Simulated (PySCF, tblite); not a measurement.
Compound: C6H4F3N.
Numbering: `[N:1]#[C:2][C:3]([F:4])=[C:5]1[CH2:6][C:7]([F:8])([F:9])[CH2:10]1` (hydrogens: H11, H12 on C6; H13, H14 on C10)

Computed with GFN2-xTB (tblite), gas phase: Langevin dynamics at 400 K from the optimised GFN2-xTB geometry, time step 0.5 fs, friction 0.01 fs⁻¹, 2000 steps. Over the second half of the run the saved frames average 440 K.

Frame at 250 fs, instantaneous temperature 317 K:
```
atom  x, y, z in Å
N1      2.946   -1.295   -1.504
C2      2.360   -0.862   -0.622
C3      1.516   -0.297    0.337
F4      1.828    0.786    1.119
C5      0.236   -0.741    0.502
C6     -0.768    0.049    1.422
C7     -1.760   -0.224    0.347
F8     -1.700    0.714   -0.704
F9     -3.067   -0.426    0.597
C10    -0.948   -1.469   -0.211
H11    -0.678    1.114    1.616
H12    -1.083   -0.395    2.377
H13    -1.201   -2.424    0.338
H14    -0.984   -1.406   -1.266
```

Frame at 425 fs, instantaneous temperature 487 K:
```
atom  x, y, z in Å
N1      2.639   -1.784   -1.664
C2      2.246   -1.313   -0.688
C3      1.702   -0.534    0.394
F4      2.478    0.225    1.240
C5      0.400   -0.356    0.489
C6     -0.589    0.162    1.551
C7     -1.645   -0.078    0.507
F8     -2.216    1.066   -0.015
F9     -2.796   -0.777    0.816
C10    -0.687   -0.798   -0.389
H11    -0.476    1.244    1.793
H12    -0.732   -0.285    2.494
H13    -1.024   -1.864   -0.519
H14    -0.658   -0.379   -1.377
```

Frame at 625 fs, instantaneous temperature 417 K:
```
atom  x, y, z in Å
N1      2.620   -1.807   -1.317
C2      2.243   -1.112   -0.476
C3      1.843   -0.406    0.672
F4      2.816    0.140    1.516
C5      0.518   -0.131    0.739
C6     -0.418    0.549    1.618
C7     -1.629    0.080    0.701
F8     -2.261    1.038    0.024
F9     -2.557   -0.588    1.388
C10    -0.585   -0.640   -0.132
H11    -0.186    1.638    1.408
H12    -0.504    0.231    2.682
H13    -0.752   -1.678   -0.424
H14    -0.411   -0.257   -1.147
```

Frame at 800 fs, instantaneous temperature 478 K:
```
atom  x, y, z in Å
N1      2.958   -2.217   -0.981
C2      2.431   -1.453   -0.264
C3      1.951   -0.522    0.660
F4      2.895   -0.122    1.611
C5      0.639   -0.169    0.702
C6     -0.123    0.714    1.684
C7     -1.456    0.377    0.956
F8     -2.064    1.506    0.347
F9     -2.491   -0.294    1.539
C10    -0.633   -0.477   -0.139
H11     0.302    1.769    1.778
H12     0.001    0.162    2.672
H13    -1.119   -1.452   -0.224
H14    -0.613   -0.028   -1.151
```

Frame at 1000 fs, instantaneous temperature 571 K:
```
atom  x, y, z in Å
N1      3.082   -1.881   -0.966
C2      2.376   -1.352   -0.226
C3      1.829   -0.600    0.771
F4      2.628   -0.370    1.774
C5      0.637    0.114    0.731
C6     -0.152    0.806    1.908
C7     -1.417    0.284    1.210
F8     -2.341    1.324    1.063
F9     -2.133   -0.679    1.893
C10    -0.610   -0.066   -0.024
H11    -0.262    1.910    1.854
H12     0.113    0.453    2.887
H13    -0.783   -1.050   -0.437
H14    -0.733    0.716   -0.884
```

Problem. What do single points at PBE0/pcSseg-1 (PySCF, gas phase) give on these frames?

Solution. 
```json
{"t (fs)": "250", "GFN2-xTB E above start (eV)": "0.94", "DFT E above lowest frame (eV)": "0.24", "HOMO (eV)": "-8.17", "LUMO (eV)": "-2.17", "dipole (D)": "3.31"}
{"t (fs)": "425", "GFN2-xTB E above start (eV)": "0.61", "DFT E above lowest frame (eV)": "0.00", "HOMO (eV)": "-8.30", "LUMO (eV)": "-2.27", "dipole (D)": "2.12"}
{"t (fs)": "625", "GFN2-xTB E above start (eV)": "0.73", "DFT E above lowest frame (eV)": "0.10", "HOMO (eV)": "-8.03", "LUMO (eV)": "-1.99", "dipole (D)": "2.47"}
{"t (fs)": "800", "GFN2-xTB E above start (eV)": "0.76", "DFT E above lowest frame (eV)": "0.06", "HOMO (eV)": "-8.19", "LUMO (eV)": "-2.16", "dipole (D)": "2.30"}
{"t (fs)": "1000", "GFN2-xTB E above start (eV)": "0.75", "DFT E above lowest frame (eV)": "0.09", "HOMO (eV)": "-7.93", "LUMO (eV)": "-2.28", "dipole (D)": "1.95"}
```

The two levels order the frames alike by energy but for pairs within 0.08 eV at one level; measured from each level's lowest frame they differ by 0.09 eV at most. The HOMO–LUMO gap runs from 5.65 to 6.04 eV. These are instantaneous structures, not minima.

Problem. And the isotropic GIAO shieldings (ppm) from the same runs?

Solution. 
```csv
atom,250 fs,425 fs,625 fs,800 fs,1000 fs,mean,range
N1,-76.0,-77.7,-77.6,-85.1,-91.4,-81.6,15.4
C2,73.0,70.4,68.5,65.5,69.4,69.4,7.5
C3,39.0,41.4,44.5,41.4,43.3,41.9,5.5
F4,279.0,288.7,293.3,275.7,295.2,286.4,19.5
C5,26.8,48.8,40.6,37.7,38.1,38.4,22.0
C6,135.9,140.8,132.8,132.2,127.0,133.7,13.8
C7,57.9,56.9,69.5,50.5,55.5,58.1,19.0
F8,264.2,260.3,282.8,246.6,236.5,258.1,46.3
F9,273.4,259.1,300.1,265.9,288.6,277.4,41.0
C10,126.1,144.0,141.0,125.3,139.6,135.2,18.7
H11,28.0,27.4,26.7,26.2,27.2,27.1,1.8
H12,27.9,28.5,27.1,26.5,27.8,27.6,2.0
H13,26.8,27.2,27.5,27.4,28.0,27.4,1.2
H14,28.3,28.7,27.5,27.0,26.1,27.5,2.6
```

What follows is the cost of the whole dynamics run. On Intel Xeon Platinum 8488C, one thread, no GPU, shared host with 192 logical CPUs at a one-minute load of 46, this took 13 s and 0.18 GiB of memory at its peak.
